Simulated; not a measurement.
`C=CC(=O)OCC` + `[NH2][AlH][OH]` → `C[O][AlH][NH2]` + methyl acrylate  (substitution at a C–C bond)

Program: an electronic-structure code. Geometries: PBE0-D4/def2-TZVP. ΔE: electronic, gas phase. CBS: MP2 limit from def2 TZ/QZ plus the TZ coupled-cluster correction, frozen cores. This one scheme is used for every species. Functionals use def2-TZVPP. B3LYP here is the variant with VWN-RPA as its local correlation; programs differ in this. One conformer a species, not always the lowest.

`C=CC(=O)OCC`:

Cartesian coordinates in Å:
```
C -0.517 -2.844 -1.102
C 0.191 -1.724 -1.080
C 0.024 -0.749 0.020
O -0.730 -0.870 0.950
O 0.838 0.302 -0.157
C 0.769 1.332 0.836
C -0.350 2.303 0.546
H -1.227 -3.053 -0.309
H -0.407 -3.569 -1.898
H 0.911 -1.476 -1.852
H 0.643 0.869 1.816
H 1.742 1.822 0.791
H -1.318 1.805 0.608
H -0.334 3.113 1.279
H -0.237 2.739 -0.448
```

`[NH2][AlH][OH]`:

Cartesian coordinates in Å:
```
N -0.406 1.195 0.438
Al 0.362 -0.204 -0.304
O -0.299 -1.724 0.062
H -1.199 1.159 1.057
H -0.108 2.147 0.300
H 1.605 -0.031 -1.263
H 0.045 -2.542 -0.290
```

`C[O][AlH][NH2]`:

Cartesian coordinates in Å:
```
C 0.977 -1.312 1.095
O 0.193 -0.711 0.111
Al -0.295 0.871 -0.216
N -1.314 1.125 -1.629
H 1.837 -1.815 0.641
H 1.358 -0.592 1.832
H 0.395 -2.067 1.636
H 0.142 2.076 0.706
H -1.664 2.023 -1.920
H -1.628 0.403 -2.256
```

`C=CC(=O)OC`:

```xyz
12

C    -2.343   -0.834    0.139
C    -1.353   -0.025    0.488
C    -0.019   -0.159   -0.135
O     0.290   -0.968   -0.971
O     0.829    0.754    0.360
C     2.145    0.710   -0.176
H    -2.180   -1.603   -0.608
H    -3.327   -0.751    0.584
H    -1.473    0.756    1.229
H     2.127    0.874   -1.254
H     2.697    1.504    0.322
H     2.608   -0.259    0.022
```

(1) Is it downhill or uphill in electronic energy at CCSD(T)/CBS, and by how much? (Estimate.)

(2) What do these levels give: PBE0-D4, B3LYP-D4, ωB97X-V, B2PLYP, PBE, r2SCAN, PBE0, B3LYP, HF/def2-TZVPP, MP2/def2-TZVPP, SCS-MP2/def2-TZVPP, CCSD/CBS(def2)? (Estimate.)

Largest T1 diagnostic among the species: 0.015.

## Answers

(1) The program gave: Uphill: ΔE = +75.0 kJ/mol.

(2) The program gave: PBE0-D4 70.1, B3LYP-D4 64.5, ωB97X-V 67.7, B2PLYP 67.4, PBE 66.7, r2SCAN 69.8, PBE0 68.5, B3LYP 61.8, HF/def2-TZVPP 57.8, MP2/def2-TZVPP 77.8, SCS-MP2/def2-TZVPP 71.1, CCSD/CBS(def2) 73.4 kJ/mol.

In def2-TZVPP, CCSD(T) changes the Hartree–Fock value by +14.6 kJ/mol (the triples alone add +1.6 kJ/mol) and MP2 changes it by +20.0 kJ/mol.

Wall-clock times of runs on species here (7 to 15 atoms): PBE0-D4/def2-TZVPP single point (4 runs), 2.1 to 5.5 s each on 2 to 4 threads, plus one NVIDIA H100 GPU for one of the runs; wB97X-V/def2-TZVPP single point (4 runs), 3.5 to 15 s each on 2 to 4 threads, plus one NVIDIA H100 GPU for one of the runs; CCSD(T)/def2-TZVPP single point (4 runs), 8.5 s to 4.5 min each on 2 to 4 threads, plus one NVIDIA H100 GPU for 2 of the runs; PBE0-D4/def2-TZVP vibrational analysis (2 runs), 62 s to 2.8 min each on 2 to 4 threads. They ran on AMD EPYC 7R13 or Arm Neoverse V2 (where recorded). Some hosts and some GPUs were shared, so the times are rough. The program was a development build.
